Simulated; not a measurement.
Values are calculated unless marked as measured or tabulated.
Ionisation ladder of mendelevium, from Md69+ to Md81+. Each ion is in the ground configuration listed by NIST, and IE = E(next ion) - E(this ion). Code: a radial shooting solver on a logarithmic mesh with Libxc functionals. Model: scalar-relativistic Kohn-Sham, BLYP, spin-polarised, spherical densities, finite nucleus; open shells are filled with parallel spins first (spin-orbit coupling, left out, can overturn this in heavy ions); Fermi nuclear charge, rms radius 5.89 fm (estimated from 0.836 A^(1/3) + 0.57 fm).

species      configuration  IE, Delta-SCF (eV)  -e(HOMO) (eV)     HOMO  IE, NIST (eV)    kind  error (eV)
Md69+    [Ar] 3d10 4s2 4p2              5207.8         5169.4    4p up           5580  theory      -372.2
Md70+    [Ar] 3d10 4s2 4p1              5291.6         5253.9    4p up           5680  theory      -388.4
Md71+        [Ar] 3d10 4s2              5966.4         5927.4       4s           5930  theory       +36.4
Md72+        [Ar] 3d10 4s1              6064.9         6025.1    4s up           6030  theory       +34.9
Md73+            [Ar] 3d10              9561.7         9473.4       3d           9430  theory      +131.7
Md74+             [Ar] 3d9              9752.8         9664.0  3d down           9620  theory      +132.8
Md75+             [Ar] 3d8              9944.7         9855.6  3d down           9810  theory      +134.7
Md76+             [Ar] 3d7             10137.3        10047.8  3d down          10020  theory      +117.3
Md77+             [Ar] 3d6             10330.2        10240.6  3d down          10220  theory      +110.2
Md78+             [Ar] 3d5             10578.3        10485.6    3d up          10410  theory      +168.3
Md79+             [Ar] 3d4             10777.7        10684.6    3d up          10930  theory      -152.3
Md80+             [Ar] 3d3             10977.9        10884.4    3d up          11130  theory      -152.1
Md81+             [Ar] 3d2             11178.6        11084.8    3d up          11350  theory      -171.4

Reference values: NIST Atomic Spectra Database (exp. = measured, semi-emp. = semi-empirical, theory = theoretical value adopted there). The ionisation energy per charge of the ion left behind rises most, in proportion, at Md73+ ([Ar] 3d10), from 83.081 to 129.21 eV. Open shells are spherical and high-spin; term and fine-structure splittings are not resolved. Spin-orbit splitting is averaged out at the scalar-relativistic level.

Time and hardware: 14 timed runs behind this took 0.17 to 5.7 s of wall time each (median 0.19 s), on one thread (processor not recorded).
